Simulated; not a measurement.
All-electron atom: Fm3+ in [Rn] 5f11.

Calculated with a radial shooting solver on a logarithmic mesh with Libxc functionals: scalar-relativistic Kohn-Sham, PBE, spin-unpolarised, spherical densities, finite nucleus; Fermi nuclear charge, rms radius 5.89 fm (estimated from 0.836 A^(1/3) + 0.57 fm).

Energy parts (eV):
| part | energy |
|---|---|
| total | -943990.92 |
| kinetic | 1153360.62 |
| electron-nucleus | -2426731.87 |
| Hartree | 344330.74 |
| exchange-correlation | -14950.41 |

Orbitals (lengths in bohr, moments of r in powers of bohr; r(90%) holds 90 % of the orbital's charge):
| orbital | occ. | eigenvalue (eV) | <r> | <r^2> | r(90%) |
|---|---|---|---|---|---|
| 1s | 2 | -142590.1 | 0.01200 | 0.0002050 | 0.0225 |
| 2s | 2 | -27579.02 | 0.05032 | 0.003027 | 0.0790 |
| 2p | 6 | -22177.01 | 0.04811 | 0.002844 | 0.0789 |
| 3s | 2 | -7166.403 | 0.1301 | 0.01943 | 0.191 |
| 3p | 6 | -5694.833 | 0.1364 | 0.02161 | 0.204 |
| 3d | 10 | -4577.785 | 0.1247 | 0.01814 | 0.193 |
| 4s | 2 | -1932.825 | 0.2794 | 0.08807 | 0.399 |
| 4p | 6 | -1453.755 | 0.3047 | 0.1054 | 0.439 |
| 4d | 10 | -1028.133 | 0.3149 | 0.1139 | 0.464 |
| 4f | 14 | -597.7128 | 0.3046 | 0.1077 | 0.467 |
| 5s | 2 | -466.9036 | 0.5667 | 0.3590 | 0.798 |
| 5p | 6 | -313.2241 | 0.6429 | 0.4638 | 0.912 |
| 5d | 10 | -167.4141 | 0.7418 | 0.6247 | 1.08 |
| 5f | 11 | -34.8610 | 1.060 | 1.359 | 1.68 |
| 6s | 2 | -89.2478 | 1.238 | 1.713 | 1.76 |
| 6p | 6 | -53.0743 | 1.549 | 2.693 | 2.23 |
| 6d | 0 | -23.5274 | 2.308 | 6.062 | 3.43 |
| 7s | 0 | -24.5343 | 2.924 | 9.479 | 4.12 |

The highest occupied level is 5f at -34.861 eV. For comparison, the ionisation energy in NIST's Atomic Spectra Database is 39.3 eV (semi-empirical). In exact Kohn-Sham theory the highest level is minus the ionisation energy, but local and semilocal functionals leave it too shallow, through self-interaction and a potential that decays too fast; potentials with the right tail come closer. The electron density at the nucleus is 1.368e+07 e/bohr^3 (large components only).

Beside tabulated values, note that spin-unpolarised runs miss the spin-polarisation part of the exchange energy of open shells, and scalar-relativistic runs lack spin-orbit coupling.

The calculation behind this took 0.19 s of wall time on one thread of AMD EPYC 7R43. The host was shared with other jobs.
